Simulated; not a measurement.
`[F][Sn-]1[O]C=CC=[O+]1` + NH₃ → `[NH2][Sn][F]` + `O=C/C=C\O` at 500 K and 1 bar (ligand exchange at the Sn–O bond).

Calculated with an electronic-structure code (gas phase, PBE0-D4/def2-TZVP geometries, no zero-point term in ΔE). CCSD(T)/CBS is the MP2 limit (def2-TZVPP, def2-QZVPP) plus CCSD(T) − MP2 in def2-TZVPP, frozen cores. This one scheme is used for every species. def2 core potentials past Kr. For Sn outer-core shells are correlated without core-valence functions, which leaves a few kJ/mol of doubt a bond. Each species was taken in one conformer, which may not be the lowest.

| species | CCSD(T)/CBS energy (Eh) | H − E (kJ/mol) | S (J/(mol·K)) |
| --- | --- | --- | --- |
| `[F][Sn-]1[O]C=CC=[O+]1` | -580.20750 | 204.0 | 437.9 |
| NH₃ | -56.50880 | 108.2 | 211.8 |
| `[NH2][Sn][F]` | -369.78999 | 98.5 | 335.3 |
| `O=C/C=C\O` | -266.88308 | 210.8 | 335.2 |

H − E and S are ideal-gas, rigid-rotor, harmonic terms from PBE0-D4/def2-TZVP, for one conformer and one mirror image of each species. 1 Eh = 2625.50 kJ/mol, R = 8.31446 J/(mol·K).

**Question.** By hand: ΔE, ΔH, ΔS and ΔG.

**Answer.** ΔE = (-369.78999) + (-266.88308) − (-580.20750) − (-56.50880) = 0.04323 Eh = 113.5 kJ/mol. Δ(H − E) = 98.5 + 210.8 − 204.0 − 108.2 = -2.9, so ΔH = 110.6 kJ/mol. ΔS = 335.3 + 335.2 − 437.9 − 211.8 = 20.8 J/(mol·K). ΔG = 110.6 − 500 × (20.8)/1000 = 100.2 kJ/mol.

**Question.** By hand: the equilibrium constant, and the temperature at which ΔG would vanish if ΔH and ΔS stayed fixed.

**Answer.** log₁₀ K = −ΔG/(RT ln 10) = -10.5. ΔG = 0 at ΔH/ΔS = 5317 K, far beyond where these terms or the molecules hold.

ΔH outweighs TΔS. A doubt of 5 kJ/mol in ΔE shifts log₁₀ K by 0.5 here. Other conformers and mirror images would add mixing entropy, several J/(mol·K) or more a flexible species. These are equilibria of isolated gas molecules and say nothing of rates. Largest T1 diagnostic: 0.019 (customary marks: 0.02 for closed shells, 0.045 for open ones).

Wall times of runs on species here (4 to 10 atoms): PBE0-D4/def2-TZVPP single point (4 runs), 0.46 to 3.9 s each on 2 to 4 threads; CCSD(T)/def2-QZVPP single point, 10 s on 2 threads; CCSD(T)/def2-TZVPP single point (3 runs), 1.6 to 42 s each on 2 threads; MP2/def2-QZVPP single point (3 runs), 3.8 to 27 s each on 2 to 4 threads; PBE0-D4/def2-TZVP relaxation (4 runs), 2.4 to 52 s each on 2 to 4 threads; PBE0-D4/def2-TZVP vibrational analysis (4 runs), 7.5 s to 3.6 min each on 2 to 4 threads. They ran on AMD EPYC 7R13 or Arm Neoverse V2 (where recorded). Some hosts were shared, and the program was a development build.
